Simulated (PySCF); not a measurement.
Al2F4H2O2, neutral, multiplicity 1. Atoms are numbered in the order given.

```xyz
10

Al     0.0000     0.0000     1.3998
Al     0.0000     0.0000    -1.3998
O     -1.1906     0.0000     0.0000
H     -2.1532     0.0000     0.0000
F      0.0000     1.4193     2.2597
F      0.0000    -1.4193     2.2597
O      1.1906     0.0000     0.0000
H      2.1532     0.0000     0.0000
F      0.0000     1.4193    -2.2597
F      0.0000    -1.4193    -2.2597
```

Geometry: B3LYP-D3(BJ)/def2-SVP. The geometry has at least one imaginary mode, so it is a saddle point at that level. The isomer is the one that the SMILES or the coordinates give; other isomers of the formula were not compared. The values are those of a single conformer.

These are r2SCAN/def2-TZVP (PySCF) values and carry that method's errors.

The molecule is in vacuum.

Computed frontier levels, gap, dipole moment:
```json
{
  "highest_occupied_level": "-9.40 eV",
  "lowest_empty_level": "-1.28 eV",
  "orbital_gap": "8.12 eV",
  "dipole_moment": "0.00 D",
  "quadrupole, principal values (traceless, Buckingham form, about the centre of nuclear charge)": "-18.71, -12.60, 31.31 D·Å"
}
```
